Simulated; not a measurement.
A set of 12 reactions (redistribution), with CCSD(T)/CBS values in kJ/mol:

```json
{"reaction": "`FC(F)(F)COB(Cl)Cl` + `C[CH2][Al]([F])[F]` → `CCB(Cl)Cl` + `[F][Al]([F])[O]CC(F)(F)F`", "ΔE": "-35.9"}
{"reaction": "`BOB` + `C[SiH2]C[SiH2]Cl` → `BC[SiH2]Cl` + `BO[SiH2]C`", "ΔE": "9.0"}
{"reaction": "`CB[SiH](F)F` + `FC/C=C/[SiH3]` → `F[SiH](F)/C=C\\[SiH3]` + `CBCF`", "ΔE": "-50.2"}
{"reaction": "`[NH]=[W](=[NH])([OH])[F]` + `N[CH2][GeH3]` → `[NH]=[W](=[NH])([NH2])[OH]` + `F[CH2][GeH3]`", "ΔE": "70.4"}
{"reaction": "`C[N](C)[Y]([OH])[OH]` + `C[N]=[Mo](=[O])([OH])[F]` → `[OH][Y]([OH])[F]` + `C[N]=[Mo](=[O])([OH])[N](C)C`", "ΔE": "-95.4"}
{"reaction": "`[CH3][AlH][SiH2]Br` + `C=[N][SnH3]` → `C=N[SiH2]Br` + `[CH3][AlH][SnH3]`", "ΔE": "-83.2"}
{"reaction": "`BN=C` + `C[SiH]([SiH3])BN` → `C=NB[SiH3]` + `C[SiH2]BN`", "ΔE": "11.8"}
{"reaction": "`C[Si](C)(C)O` + `[PH2][GaH2]` → `C[Si](C)(O)P` + `[CH3][GaH2]`", "ΔE": "43.9"}
{"reaction": "`C=[N][GaH2]` + `CC1OB1O` → `C=[N][GaH][CH3]` + `OB1CO1`", "ΔE": "-24.9"}
{"reaction": "`[SiH3]OC[SiH2]S` + `B[C](=C)[AlH2]` → `C=[C]([AlH2])[SiH2]S` + `BCO[SiH3]`", "ΔE": "-21.0"}
{"reaction": "`N[SiH2]C(F)[TeH]` + `CC[SiH2]O` → `CC[SiH2][TeH]` + `N[SiH2]C(O)F`", "ΔE": "50.1"}
{"reaction": "`[CH3][AlH][SiH2]Br` + `Cl[SiH2][GeH2][Cl]` → `[Cl][GeH2][SiH2]Br` + `[CH3][AlH][SiH2]Cl`", "ΔE": "6.6"}
```

Program: an electronic-structure code. Geometries: PBE0-D4/def2-TZVP. ΔE: electronic, gas phase. CCSD(T)/CBS is the MP2 limit (def2-TZVPP, def2-QZVPP) plus CCSD(T) − MP2 in def2-TZVPP, frozen cores. This one scheme is used for every species. Double bonds are as drawn, so ΔE can hold a change between cis and trans. Functionals use def2-TZVPP. B3LYP here is the variant with VWN-RPA as its local correlation; programs differ in this. Elements past krypton have def2 core potentials. For Br, Ga, Ge, Mo, Sn, Te, W, Y outer-core shells are correlated without core-valence functions, which leaves a few kJ/mol of doubt a bond. Scalar relativity is left out up to krypton. Each species was taken in one conformer, which may not be the lowest. Close contacts that the SMILES don't draw, and that count in the energies: F···Al 2.03 Å in `[F][Al]([F])[O]CC(F)(F)F`; Br···Al 2.67 Å in `[CH3][AlH][SiH2]Br`; S···Al 2.57 Å in `C=[C]([AlH2])[SiH2]S`.

Question: Give the mean, mean absolute and largest difference (level minus CCSD(T)/CBS, kJ/mol) for: r2SCAN-D4, PBE0-D4, B3LYP-D4, ωB97X-V, ωB97M-V, PBE0, HF/def2-TZVPP, MP2/def2-TZVPP, CCSD/def2-TZVPP, CCSD(T)/def2-TZVPP, HF/def2-QZVPP, HF/CBS(def2), MP2/CBS(def2), CCSD/CBS(def2). (An estimate is asked.)

Answer: Computed: 
| level | mean | mean absolute | largest |
| --- | --- | --- | --- |
| r2SCAN-D4 | 1.1 | 5.6 | 13.0 |
| PBE0-D4 | 1.2 | 6.3 | -19.6 |
| B3LYP-D4 | 1.0 | 2.9 | 10.7 |
| ωB97X-V | 1.4 | 4.3 | -13.0 |
| ωB97M-V | 1.3 | 4.1 | 11.0 |
| PBE0 | 1.8 | 6.6 | -20.1 |
| HF/def2-TZVPP | 0.8 | 10.1 | -27.6 |
| MP2/def2-TZVPP | 0.0 | 1.2 | 2.3 |
| CCSD/def2-TZVPP | 1.1 | 2.8 | 10.1 |
| CCSD(T)/def2-TZVPP | 1.3 | 2.1 | 7.1 |
| HF/def2-QZVPP | 0.5 | 9.7 | -28.1 |
| HF/CBS(def2) | 0.5 | 9.7 | -28.2 |
| MP2/CBS(def2) | -1.3 | 2.8 | -8.8 |
| CCSD/CBS(def2) | -0.2 | 1.7 | -6.2 |

The largest T1 diagnostic in the set is 0.022, for `C[N]=[Mo](=[O])([OH])[F]` (customary mark 0.02).

CCSD(T)/CBS is a level of theory with its own doubt, and the functionals carry their triple-zeta basis error, so these figures describe this set and don't rank the functionals.

Wall times of runs on species here (6 to 18 atoms): PBE0-D4/def2-TZVPP single point (47 runs), 1.2 to 13 s each on 2 to 8 threads, plus one NVIDIA H100 GPU for 6 of the runs; r2SCAN-D4/def2-TZVPP single point (47 runs), 1.6 to 13 s each on 2 to 8 threads, plus one NVIDIA H100 GPU for 6 of the runs; B97M-V/def2-TZVPP single point (38 runs), 2.4 to 20 s each on 2 to 8 threads, plus one NVIDIA H100 GPU for 4 of the runs; MP2/def2-QZVPP single point (45 runs), 3.5 to 59 s each on 2 to 8 threads, plus one NVIDIA H100 GPU for 8 of the runs; CCSD(T)/def2-QZVPP single point (2 runs), 14 to 71 s each on 2 to 4 threads, plus one NVIDIA H100 GPU for one of the runs; PBE0-D4/def2-TZVP vibrational analysis (36 runs), 24 s to 5.8 min each on 2 to 8 threads, plus one NVIDIA H100 GPU for 3 of the runs. They ran on various AMD EPYC, Arm Neoverse and Intel Xeon processors (where recorded). Some hosts and some GPUs were shared with other jobs. The program was a development build.
